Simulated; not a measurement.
Values are calculated unless marked as measured or tabulated.
All-electron atom: Cm3.5+ in [Rn] 5f4.5 6d2 (fractional occupations, a model configuration). Code: a radial shooting solver on a logarithmic mesh with Libxc functionals. Model: Dirac Kohn-Sham, PBE, spin-unpolarised, spherical densities, point nucleus; open shells are shared between the two j in proportion to 2j + 1.

Unscreened Slater integrals over Kohn-Sham orbitals (eV). Large and small components are both included.

integral          value
F0(6d5/2,6d5/2)  11.125
F2(6d5/2,6d5/2)  6.0409
F4(6d5/2,6d5/2)  4.0920
F0(6d5/2,6d3/2)  11.321
F2(6d5/2,6d3/2)  6.1361
G2(6d5/2,6d3/2)  6.1210
G4(6d5/2,6d3/2)  4.1470
F0(6d5/2,5f7/2)  13.513
F2(6d5/2,5f7/2)  4.6485
F4(6d5/2,5f7/2)  2.4938
G1(6d5/2,5f7/2)  2.2756
G3(6d5/2,5f7/2)  1.8540
G5(6d5/2,5f7/2)  1.4430
F0(6d5/2,5f5/2)  13.556
F2(6d5/2,5f5/2)  4.5703
F4(6d5/2,5f5/2)  2.4269
G1(6d5/2,5f5/2)  2.1330
G3(6d5/2,5f5/2)  1.7640
G5(6d5/2,5f5/2)  1.3796
F0(6d3/2,6d3/2)  11.533
F2(6d3/2,6d3/2)  6.2564
F0(6d3/2,5f7/2)  13.933
F2(6d3/2,5f7/2)  4.9654
G3(6d3/2,5f7/2)  2.0852
G5(6d3/2,5f7/2)  1.6112
F0(6d3/2,5f5/2)  13.979
F2(6d3/2,5f5/2)  4.8857
G1(6d3/2,5f5/2)  2.4624
G3(6d3/2,5f5/2)  1.9875
F0(5f7/2,5f7/2)  22.018
F2(5f7/2,5f7/2)  11.101
F4(5f7/2,5f7/2)  7.2985
F6(5f7/2,5f7/2)  5.3761
F0(5f7/2,5f5/2)  22.240
F2(5f7/2,5f5/2)  11.212
F4(5f7/2,5f5/2)  7.3733
G2(5f7/2,5f5/2)  11.196
G4(5f7/2,5f5/2)  7.3647
G6(5f7/2,5f5/2)  5.4260
F0(5f5/2,5f5/2)  22.470
F2(5f5/2,5f5/2)  11.333
F4(5f5/2,5f5/2)  7.4567

Run time: the run behind this took 0.21 s (wall time) on one thread (processor not recorded).
